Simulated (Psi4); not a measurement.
C₅H₅Tl, charge +2, triplet, at the geometry of the source list (a state made from the parent by changing its charge; the spin is typed, not shown lowest) (core potentials on Tl); Psi4 with BLYP/def2-SVP.

The Psi4 input:
```
memory 2 GB

molecule {
2 3
  Tl    1.53740000    0.15470000   -1.58260000
  C     0.38200000   -1.04520000    0.47540000
  C    -0.63260000   -0.90450000   -0.49570000
  C    -0.91450000    0.47210000   -0.63620000
  C    -0.07470000    1.18170000    0.24900000
  C     0.72630000    0.24360000    0.93660000
  H     0.71050000   -1.97410000    0.90830000
  H    -1.20550000   -1.70820000   -0.92630000
  H    -1.73780000    0.88990000   -1.18940000
  H    -0.15210000    2.22960000    0.48190000
  H     1.36110000    0.46030000    1.77900000
}

set basis def2-svp
set reference uks

energy('blyp')
print_variables()
```

Task: What does Psi4 print? Leave out banner, timings and long lists.

Result: 
```
   => Loading Basis Set <=

    Name: DEF2-SVP
    Role: ORBITAL
    Keyword: BASIS

    !!!  WARNING: ECP capability is in beta. Please check occupations closely.  !!!

         ---------------------------------------------------------
                                   SCF
               by Justin Turney, Rob Parrish, Andy Simmonett
                          and Daniel G. A. Smith
                              UKS Reference
         ---------------------------------------------------------

  ==> Geometry <==

    Molecular point group: c1
    Full point group: C1

    Geometry (in Angstrom), charge = 2, multiplicity = 3:

       Center              X                  Y                   Z               Mass
    ------------   -----------------  -----------------  -----------------  -----------------
         TL           0.396961415882     0.039970048206    -0.408653054417   204.974427800000
         C           -0.758438584118    -1.159929951794     1.649346945583    12.000000000000
         C           -1.773038584118    -1.019229951794     0.678246945583    12.000000000000
         C           -2.054938584118     0.357370048206     0.537746945583    12.000000000000
         C           -1.215138584118     1.066970048206     1.422946945583    12.000000000000
         C           -0.414138584118     0.128870048206     2.110546945583    12.000000000000
         H           -0.429938584118    -2.088829951794     2.082246945583     1.007825032230
         H           -2.345938584118    -1.822929951794     0.247646945583     1.007825032230
         H           -2.878238584118     0.775170048206    -0.015453054417     1.007825032230
         H           -1.292538584118     2.114870048206     1.655846945583     1.007825032230
         H            0.220661415882     0.345570048206     2.952946945583     1.007825032230

  Running in c1 symmetry.

  Rotational constants: A =      0.14993  B =      0.05049  C =      0.05049 [cm^-1]
  Rotational constants: A =   4494.67936  B =   1513.70432  C =   1513.59539 [MHz]
  Nuclear repulsion =  291.756969064485418

  Charge       = 2
  Multiplicity = 3
  Electrons    = 54
  Nalpha       = 28
  Nbeta        = 26

  ==> Algorithm <==

  SCF Algorithm Type is DF.
  DIIS enabled.
  MOM disabled.
  Fractional occupation disabled.
  Guess Type is SAD.
  Energy threshold   = 1.00e-06
  Density threshold  = 1.00e-06
  Integral threshold = 1.00e-12

  ==> Primary Basis <==

  Basis Set: DEF2-SVP
    Blend: DEF2-SVP
    Number of shells: 55
    Number of basis functions: 121
    Number of Cartesian functions: 128
    Spherical Harmonics?: true
    Max angular momentum: 2

  Core potential: DEF2-SVP
    Number of shells: 4
    Number of ECP primitives: 26
    Number of ECP core electrons: 60
    Max angular momentum: 3

  ==> DFT Potential <==

   => LibXC <=

    Version 7.1.2
    S. Lehtola, C. Steigemann, M. J. T. Oliveira, and M. A. L. Marques,  SoftwareX 7, 1–5 (2018) (10.1016/j.softx.2017.11.002)

   => Composite Functional: BLYP <=

    BLYP GGA Exchange-Correlation Functional

    P.J. Stephens et. al., J. Phys. Chem., 98, 11623-11627, 1994
    B. Miehlich et. al., Chem. Phys. Lett., 157(3), 200-206 1989

    Deriv               =              1
    GGA                 =           TRUE
    Meta                =          FALSE

    Exchange Hybrid     =          FALSE
    MP2 Hybrid          =          FALSE

   => Exchange Functionals <=

    1.0000     XC_GGA_X_B88

   => Correlation Functionals <=

    1.0000     XC_GGA_C_LYP

   => LibXC Density Thresholds  <==

    XC_GGA_C_LYP:  1.00E-14
    XC_GGA_X_B88:  1.00E-15

   => Molecular Quadrature <=

    Radial Scheme          =       TREUTLER
    Pruning Scheme         =           NONE
    Nuclear Scheme         =       TREUTLER

    Blocking Scheme        =         OCTREE
    BS radius alpha        =              1
    Pruning alpha          =              1
    Radial Points          =             75
[...]
     A        121     121
   -------------------------
    Total     121     121
   -------------------------

  ==> Iterations <==

                           Total Energy        Delta E     RMS |[F,P]|

   @DF-UKS iter SAD:  -364.95543989502966   -3.64955e+02   0.00000e+00
   @DF-UKS iter   1:  -364.52510663593506    4.30333e-01   6.66615e-03 DIIS/ADIIS
   @DF-UKS iter   2:  -361.83517065767819    2.68994e+00   1.75597e-02 DIIS/ADIIS
   @DF-UKS iter   3:  -364.94806495167109   -3.11289e+00   2.50849e-03 DIIS/ADIIS
   @DF-UKS iter   4:  -364.97414297933909   -2.60780e-02   1.71625e-03 DIIS/ADIIS
   @DF-UKS iter   5:  -364.99529175840951   -2.11488e-02   7.87946e-04 DIIS/ADIIS
   @DF-UKS iter   6:  -365.00072630303339   -5.43454e-03   2.75488e-04 DIIS/ADIIS
   @DF-UKS iter   7:  -365.00130528851560   -5.78985e-04   1.36193e-04 DIIS/ADIIS
   @DF-UKS iter   8:  -365.00143885681211   -1.33568e-04   5.32634e-05 DIIS
   @DF-UKS iter   9:  -365.00145330230765   -1.44455e-05   3.78203e-05 DIIS
   @DF-UKS iter  10:  -365.00146626154651   -1.29592e-05   7.38611e-06 DIIS
   @DF-UKS iter  11:  -365.00146683700524   -5.75459e-07   1.88415e-06 DIIS
   @DF-UKS iter  12:  -365.00146686844920   -3.14440e-08   1.05130e-06 DIIS
   @DF-UKS iter  13:  -365.00146687668052   -8.23132e-09   2.37864e-07 DIIS
  Energy and wave function converged.

  ==> Post-Iterations <==

   Electrons on quadrature grid:
      Nalpha   =   27.9999859284 ; deviation = -1.407e-05
      Nbeta    =   25.9999813875 ; deviation = -1.861e-05
      Ntotal   =   53.9999673159 ; deviation = -3.268e-05

   @Spin Contamination Metric:   2.831008381E-03
   @S^2 Expected:                2.000000000E+00
   @S^2 Observed:                2.002831008E+00
   @S   Expected:                1.000000000E+00
   @S   Observed:                1.000000000E+00

    Orbital Energies [Eh]
    ---------------------

    Alpha Occupied:

[...]
      28A     -0.658018

    Alpha Virtual:

[...]
    Beta Occupied:

[...]
    Beta Virtual:

[...]
    Final Occupation by Irrep:
              A
    DOCC [    26 ]
    SOCC [     2 ]
    NA   [    28 ]
    NB   [    26 ]

  @DF-UKS Final Energy:  -365.00146687668052

   => Energetics <=

    Nuclear Repulsion Energy =            291.7569690644854177
    One-Electron Energy =               -1116.8920567346322059
    Two-Electron Energy =                 503.4823278771136756
    DFT Exchange-Correlation Energy =     -43.3487070836474686
    Empirical Dispersion Energy =           0.0000000000000000
    VV10 Nonlocal Energy =                  0.0000000000000000
    Total Energy =                       -365.0014668766805244

  UHF NO Occupations:
  HONO-2 :   26  A 1.9995658
  HONO-1 :   27  A 1.0000000
  HONO-0 :   28  A 1.0000000
  LUNO+0 :   29  A 0.0004342
  LUNO+1 :   30  A 0.0002397
  LUNO+2 :   31  A 0.0002386
  LUNO+3 :   32  A 0.0001309

Computation Completed

Properties will be evaluated at   0.000000,   0.000000,   0.000000 [a0]

Properties computed using the SCF density matrix

 Multipole Moments:

 ------------------------------------------------------------------------------------
     Multipole            Electronic (a.u.)      Nuclear  (a.u.)        Total (a.u.)
 ------------------------------------------------------------------------------------

 L = 1.  Multiply by 2.5417464519 to convert [e a0] to [Debye]
 Dipole X            :         64.7976506          -67.4329128           -2.6352622
 Dipole Y            :          6.5242628           -6.7887982           -0.2645354
 Dipole Z            :        -66.7058803           69.4181991            2.7123188
 Magnitude           :                                                    3.7909444

 ------------------------------------------------------------------------------------

  Variable Map:
  ----------------------------------------------------------------------------
[...]
  Array Variable Map:
  ----------------------------------------------------------------------------
[...]
[...]
```
